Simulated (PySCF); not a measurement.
The vertical singlet excitations below were computed for one of the candidates. Method used: PySCF 2.14.0, density-fitted response routines, TDDFT wB97X-D/def2-SVPD, vertical, gas phase, core orbitals frozen in the response. Geometries: PBE0-D3(BJ)/def2-SVP, one conformer each. Ions are computed without counter-ions or solvent.

```tsv
state	E (eV)	f
S1	5.04	0.436
S2	6.84	0.026
S3	7.07	0.108
S4	7.20	0.0089
S5	7.70	0.083
S6	7.74	0.210
```

**Question.** Which candidate is it? All have the formula [C7H10NO]+.
A. `o1c[n+](c(c1)C1CC1)C`
B. `COc1cc[n+](C)cc1`
C. `C=CC1=[N+](CC)C=CO1`
D. `C=CCC1=COC=[N+]1C`

**Answer.** C. Its S1, at 5.04 eV, is the lowest among the candidates; the nearest of the others has S1 at 5.49 eV. S1 is HOMO→LUMO (97%). Löwdin shares by element: HOMO carbon 70% or more (atoms not listed hold the other 30%); LUMO carbon 59% or more, nitrogen 14% (atoms not listed hold the other 27%). At the same level the other candidates give, for their lowest levels:
- `COc1cc[n+](C)cc1`: 5.50 eV (f 0.017); 5.62 eV (f 0.252); 6.57 eV (f 0.261); 6.97 eV (f 0.000); 7.21 eV (f 0.621); HOMO -13.79, LUMO -4.24 eV
- `C=CCc1coc[n+]1C`: 5.86 eV (f 0.060); 6.15 eV (f 0.071); 6.72 eV (f 0.156); 7.38 eV (f 0.117); 7.69 eV (f 0.204); HOMO -13.33, LUMO -4.09 eV
- `C[n+]1cocc1C1CC1`: 5.49 eV (f 0.109); 6.68 eV (f 0.243); 7.42 eV (f 0.003); 7.58 eV (f 0.161); 7.83 eV (f 0.009); T1 3.97 eV; HOMO -13.50, LUMO -4.00 eV

Conformer computed: `[CH2:1]=[CH:2][c:3]1[o:4][cH:5][cH:6][n+:7]1[CH2:8][CH3:9]`: C1–C2–C3–O4 1°, C6–N7–C8–C9 -91°.
Triplets come from the Tamm–Dancoff approximation.

Timing: 4 timed runs behind this (TDDFT wB97X-D/def2-SVPD; inputs of 19 atoms) took 77 s to 5.7 min of wall time each, on one thread of Arm Neoverse N1 or Arm Neoverse V1 (where recorded). Some hosts were shared with other jobs.
